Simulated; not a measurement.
## Ligand exchange: C3H4O + C3H9AlS → C3H4S + C3H9AlO

Species: C3H4O (propargyl alcohol) `C#CCO`, singlet; C3H9AlS `C[CH](C)[AlH][SH]`, singlet; C3H4S (2-propyne-1-thiol) `C#CCS`, singlet; C3H9AlO `C[CH](C)[AlH][OH]`, singlet. The partners trade OH for SH: C–OH and Al–SH bonds give way to C–SH and Al–OH.

Shapes, held fixed at every level: PBE0-D4/def2-TZVP. Flexible molecules stand in one conformer, not always the lowest. Programs: an electronic-structure code. The zero-point and thermal change to 298 K, harmonic and unscaled (PBE0-D4/def2-TZVP), is -3.7 kJ/mol.

| level | kind | ΔH(298 K) (kJ/mol) | less CCSD(T)/CBS estimate | core time (sum over the molecules) |
| --- | --- | --- | --- | --- |
| PBE-D4/def2-TZVPP | GGA | -45.9 | +10.4 | 37 s |
| B3LYP-D4/def2-TZVPP | global hybrid | -54.9 | +1.4 | 73 s |
| BHLYP-D4/def2-TZVPP | global hybrid | -53.7 | +2.6 | 46 s |
| PBE0-D4/def2-TZVPP | global hybrid | -45.4 | +10.9 | 43 s |
| MP2/def2-SVP | perturbation theory | -49.6 | +6.7 | – |
| CCSD(T)/def2-TZVPP | coupled cluster or CI | -53.9 | +2.4 | 77 min |
| CCSD(T)/CBS estimate | coupled cluster or CI | -56.3 | 0.0 | 82 min |

The highest level, CCSD(T)/CBS estimate, gives ΔH(298 K) = -56.3 kJ/mol; the levels span -56.3 to -45.4. The column of differences is taken from that level and isn't an error. No measured value is set beside it here. The CBS estimate extrapolates MP2 from def2-TZVPP and def2-QZVPP and adds CCSD(T) − MP2 in the triple-zeta set, cores frozen. Core time is wall time times threads, on shared x86 and Arm servers, and rough.

Cost: 28 of the runs behind this (inputs of 8 to 14 atoms) took 1.1 s to 15 min of wall time each (median 4.8 s), on 2 to 4 threads of various AMD EPYC and Arm Neoverse processors, plus one NVIDIA H100 GPU for one of the runs. The hosts and some GPUs were shared, so the times are rough. The program was a development build.
